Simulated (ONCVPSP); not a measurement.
**Pseudopotential generation for U (Z = 92): ONCV, PBE, fully relativistic.**

U, optimised norm-conserving Vanderbilt (ONCV), made with ONCVPSP 4.0.1 (PBE, fully relativistic). Core [Xe] 4f14 5d10, reference 5f3 6s2 6p6 6d1 7s2. Waves: 6s+7s: rc 2.75 bohr, ncon 3, nbas 8, qcut 4.1 1/bohr, 3 projectors, debl 3.1 Ha; 6p: rc 2.75 bohr, ncon 4, nbas 7, qcut 4.3 1/bohr, 3 projectors, debl 2 Ha; 6d: rc 2.85 bohr, ncon 4, nbas 7, qcut 3.7 1/bohr, 2 projectors, debl 2.5 Ha; 5f: rc 1.30 bohr, ncon 4, nbas 8, qcut 8.7 1/bohr, 2 projectors, debl 1.7 Ha. Local part: polynomial inside 1.20 bohr (lpopt 5, dvloc0 2 Ha). Core correction: none.

Open shells are filled in proportion to 2j + 1.

All-electron outer shells of the reference configuration (PBE, scalar-relativistic, ld1.x):

```tsv
shell	level (eV)	outermost node (bohr)	outermost maximum (bohr)
5d	-98.98	0.43	0.80
6s	-47.86	0.78	1.35
6p	-23.24	0.89	1.61
7s	-4.23	1.75	3.50
5f	-3.34	0.44	1.05
6d	-2.33	1.07	2.41
```

Task: Estimate the cutoffs (Ha) at which the residual kinetic energy of the hardest occupied pseudo-wave falls to 1 and 0.1 mHa per electron.

Result: 120 Ha and 159 Ha.

Task: What does a ghost test show?

Result: Ghosts flagged at negative energy: s at -45.7 eV; GHOST(+) flagged for p3/2 at 69.6 eV, d5/2 at 90.2 eV, d3/2 at 98.0 eV, p1/2 at 100.6 eV. A true bound ghost makes a file unfit for plane-wave use.

Task: Which valence shell sets the plane-wave cutoff?

Result: 5f: 120 Ha for 1 mHa per electron, against 5 Ha for 7s.

Its largest configuration-test error is +232 meV (5f3 6s2 6p6 6d1 7s0). 2 of 4 tests not solved or not reliable.

Time and hardware: the ONCVPSP run behind this took 8.4 s of wall time on one thread (processor not recorded).
